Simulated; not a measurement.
Bk3+, 94 electrons, occupied as [Rn] 5f8 (the NIST ground configuration). Method: scalar-relativistic Kohn-Sham, exchange-only B88, spin-polarised, spherical densities, finite nucleus; open shells are filled with parallel spins first (spin-orbit coupling, left out, can overturn this in heavy ions); Fermi nuclear charge, rms radius 5.82 fm (estimated from 0.836 A^(1/3) + 0.57 fm); computed with a radial shooting solver on a logarithmic mesh with Libxc functionals.

Unscreened Slater integrals over Kohn-Sham orbitals (cm^-1). They are taken over the spin-up orbitals. Empty in this configuration: 7s.

integral    value
F0(5f,5f)  173360
F2(5f,5f)   86099
F4(5f,5f)   56161
F6(5f,5f)   41206
F0(5f,6p)  137920
F2(5f,6p)   61155
G2(5f,6p)   39946
G4(5f,6p)   29590
F0(5f,6s)  158840
G3(5f,6s)   49925
F0(5f,7s)   80858
G3(5f,7s)  5364.6
F0(6p,6p)  122180
F2(6p,6p)   66953
F0(6p,6s)  133550
G1(6p,6s)   82479
F0(6p,7s)   77527
G1(6p,7s)  8991.8
F0(6s,6s)  150610
F0(6s,7s)   79741
G0(6s,7s)  3805.1
F0(7s,7s)   64615

Derived for the open shells (J is the average intra-shell exchange parameter used in DFT+U). 5f: F4/F2 = 0.652, F6/F2 = 0.479, J = (286 F2 + 195 F4 + 250 F6)/6435 = 7129 cm^-1.

Time and hardware: the calculation behind this took 0.49 s of wall time on one thread (processor not recorded).
